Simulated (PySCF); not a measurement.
H4Al2F2O4, singlet, geometry from GFN2-xTB (such geometries of metal compounds can be far from the true shape); MP2/STO-3G (PySCF).

Here is a job for PySCF.
```python
from pyscf import gto, scf, mp

mol = gto.M(
    atom='''
Al    1.35802016    0.01634405   -0.02034823
Al   -1.35802016   -0.01634405    0.02034823
F    -0.01434739    1.19837546    0.00502590
O     2.07830970    0.01884421    1.43971609
H     2.36678436    0.01854016    2.33571943
O     2.09992097    0.03132440   -1.47436273
H     2.17978210    0.03621964   -2.41360397
F     0.01434739   -1.19837546   -0.00502590
O    -2.09992097   -0.03132440    1.47436273
H    -2.17978210   -0.03621964    2.41360397
O    -2.07830970   -0.01884421   -1.43971609
H    -2.36678436   -0.01854016   -2.33571943
''',
    basis='sto-3g',
    verbose=4,
)

mf = scf.RHF(mol)
mf.kernel()

pt = mp.MP2(mf)
pt.kernel()
print('E(MP2) = %.10f' % pt.e_tot)
```

The log (banner, timings and long lists left out):

```
PySCF version 2.14.0

[INPUT] verbose = 4
[INPUT] num. atoms = 12
[INPUT] num. electrons = 80
[INPUT] charge = 0
[INPUT] spin (= nelec alpha-beta = 2S) = 0
[INPUT] symmetry False subgroup None
[INPUT] Mole.unit = angstrom
[INPUT] Symbol           X                Y                Z      unit          X                Y                Z       unit  Magmom
[INPUT]  1 Al     1.358020160000   0.016344050000  -0.020348230000 AA    2.566286174038   0.030885778266  -0.038452581820 Bohr   0.0
[INPUT]  2 Al    -1.358020160000  -0.016344050000   0.020348230000 AA   -2.566286174038  -0.030885778266   0.038452581820 Bohr   0.0
[INPUT]  3 F     -0.014347390000   1.198375460000   0.005025900000 AA   -0.027112637702   2.264601413800   0.009497574529 Bohr   0.0
[INPUT]  4 O      2.078309700000   0.018844210000   1.439716090000 AA    3.927436135027   0.035610395934   2.720669107230 Bohr   0.0
[INPUT]  5 H      2.366784360000   0.018540160000   2.335719430000 AA    4.472574236304   0.035035824706   4.413870026525 Bohr   0.0
[INPUT]  6 O      2.099920970000   0.031324400000  -1.474362730000 AA    3.968275516531   0.059194537016  -2.786141767966 Bohr   0.0
[INPUT]  7 H      2.179782100000   0.036219640000  -2.413603970000 AA    4.119191180229   0.068445199930  -4.561050476463 Bohr   0.0
[INPUT]  8 F      0.014347390000  -1.198375460000  -0.005025900000 AA    0.027112637702  -2.264601413800  -0.009497574529 Bohr   0.0
[INPUT]  9 O     -2.099920970000  -0.031324400000   1.474362730000 AA   -3.968275516531  -0.059194537016   2.786141767966 Bohr   0.0
[INPUT] 10 H     -2.179782100000  -0.036219640000   2.413603970000 AA   -4.119191180229  -0.068445199930   4.561050476463 Bohr   0.0
[INPUT] 11 O     -2.078309700000  -0.018844210000  -1.439716090000 AA   -3.927436135027  -0.035610395934  -2.720669107230 Bohr   0.0
[INPUT] 12 H     -2.366784360000  -0.018540160000  -2.335719430000 AA   -4.472574236304  -0.035035824706  -4.413870026525 Bohr   0.0

nuclear repulsion = 600.15955218068
number of shells = 32
number of NR pGTOs = 156
number of NR cGTOs = 52
basis = sto-3g
ecp = {}

******** <class 'pyscf.scf.hf.RHF'> ********
method = RHF
initial guess = minao
damping factor = 0
level_shift factor = 0
DIIS = <class 'pyscf.scf.diis.CDIIS'>
diis_start_cycle = 1
diis_space = 8
diis_damp = 0
SCF conv_tol = 1e-09
SCF conv_tol_grad = None
SCF max_cycles = 50
direct_scf = True
direct_scf_tol = 1e-13
Set gradient conv threshold to 3.16228e-05
Initial guess from minao.
init E= -972.581714762283
  HOMO = -0.590066565819792  LUMO = -0.0586023156192731  gap/eV = 14.46188
cycle= 1 E= -971.817830673309  delta_E= 0.764  |g|= 0.856  |ddm|= 4.29
  HOMO = -0.184100373000312  LUMO = 0.425546021435108  gap/eV = 16.58932
cycle= 2 E= -972.062254276995  delta_E= -0.244  |g|= 0.14  |ddm|= 1.25
  HOMO = -0.294002025461478  LUMO = 0.402643143601294  gap/eV = 18.95668
cycle= 3 E= -972.069548540122  delta_E= -0.00729  |g|= 0.0276  |ddm|= 0.228
  HOMO = -0.294977579278635  LUMO = 0.392583138505724  gap/eV = 18.70948
cycle= 4 E= -972.069862104695  delta_E= -0.000314  |g|= 0.00303  |ddm|= 0.045
  HOMO = -0.295513747187102  LUMO = 0.392394821944759  gap/eV = 18.71895
cycle= 5 E= -972.069866214082  delta_E= -4.11e-06  |g|= 0.000515  |ddm|= 0.00565
  HOMO = -0.29536164312243  LUMO = 0.392440720801032  gap/eV = 18.71606
cycle= 6 E= -972.069866359655  delta_E= -1.46e-07  |g|= 0.000132  |ddm|= 0.00103
  HOMO = -0.295371849672432  LUMO = 0.392431703232511  gap/eV = 18.71609
cycle= 7 E= -972.069866372609  delta_E= -1.3e-08  |g|= 2.48e-05  |ddm|= 0.000382
  HOMO = -0.295372366513383  LUMO = 0.392427828593113  gap/eV = 18.71600
cycle= 8 E= -972.069866373095  delta_E= -4.86e-10  |g|= 3.5e-06  |ddm|= 8.15e-05
  HOMO = -0.295371942982249  LUMO = 0.392428146794264  gap/eV = 18.71599
Extra cycle  E= -972.0698663731  delta_E= -4.09e-12  |g|= 1.33e-06  |ddm|= 7.4e-06
converged SCF energy = -972.0698663731

******** <class 'pyscf.mp.mp2.RMP2'> ********
nocc = 40, nmo = 52
E(RMP2) = -972.271052726558  E_corr = -0.201186353458535
E(SCS-RMP2) = -972.27713120327  E_corr = -0.207264830170383
E_corr(same-spin) = -0.0394139930536842
E_corr(oppo-spin) = -0.161772360404851
E(MP2) = -972.2710527266
```
